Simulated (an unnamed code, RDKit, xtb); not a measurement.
Species: C₂H₂Cl₂, net charge 0, singlet state. SMILES: C(=C/Cl)/Cl

Atoms: Cl1, C2, C3, Cl4, H5, H6. Bonds: Cl1-C2, C2-C3, C2-H5, C3-Cl4, C3-H6.

Optimised bond lengths (Å) and angles (degrees) at several levels: MMFF94 with RDKit; GFN2-xTB with xtb; B3LYP-D3(BJ)/def2-TZVP with the unnamed code.

```json
[
 {"coordinate": "Cl1-C2", "MMFF94": "1.712", "GFN2-xTB": "1.712", "B3LYP-D3(BJ)/def2-TZVP": "1.721"},
 {"coordinate": "C2-C3", "MMFF94": "1.332", "GFN2-xTB": "1.325", "B3LYP-D3(BJ)/def2-TZVP": "1.325"},
 {"coordinate": "C2-H5", "MMFF94": "1.082", "GFN2-xTB": "1.078", "B3LYP-D3(BJ)/def2-TZVP": "1.080"},
 {"coordinate": "C3-Cl4", "MMFF94": "1.712", "GFN2-xTB": "1.712", "B3LYP-D3(BJ)/def2-TZVP": "1.721"},
 {"coordinate": "Cl1-C2-C3", "MMFF94": "125.6", "GFN2-xTB": "123.6", "B3LYP-D3(BJ)/def2-TZVP": "125.0"},
 {"coordinate": "Cl1-C2-H5", "MMFF94": "111.7", "GFN2-xTB": "114.6", "B3LYP-D3(BJ)/def2-TZVP": "114.4"}
]
```
